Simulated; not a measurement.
Reactions of C2H3BO, SMILES `C#CBO`.

Calculated with an electronic-structure code (gas phase, PBE0-D4/def2-TZVP geometries, no zero-point term in ΔE). CBS: MP2 limit from def2 TZ/QZ plus the TZ coupled-cluster correction, frozen cores. This one scheme is used for every species. DFT in def2-TZVPP. def2 core potentials past Kr. For Sn outer-core shells are correlated without core-valence functions, which leaves a few kJ/mol of doubt a bond. Each species was taken in one conformer, which may not be the lowest.

```
                                                       reaction  B2PLYP (kJ/mol)  HF/CBS(def2) (kJ/mol)  CCSD(T)/CBS(def2) (kJ/mol)
                 `C#CBO` + `[OH][SnH3]` → `OB[O][SnH3]` + `C#C`             -101                   -110                        -104
`C#CBO` + `[CH3][AlH][SiH3]` → `[CH3][Al]([SiH3])[BH]O` + `C#C`              100                    110                          90
                               `C#CBO` + CH₃OH → `C#CBCO` + H₂O              138                    147                         129
                                  `C#CBO` + NH₃ → `NBO` + `C#C`              -65                    -70                         -64
```

Largest T1 diagnostic: 0.015, for `C#CBO`.

Wall times of runs on species here (3 to 13 atoms): PBE0-D4/def2-TZVPP single point (11 runs), 0.2 to 4.3 s each; PBE0-D4/def2-TZVP vibrational analysis (10 runs), 0.8 s to 4.4 min each. They ran on 2 to 4 threads of various AMD EPYC, Arm Neoverse and Intel Xeon processors (where recorded). Some hosts were shared with other jobs. The program was a development build.
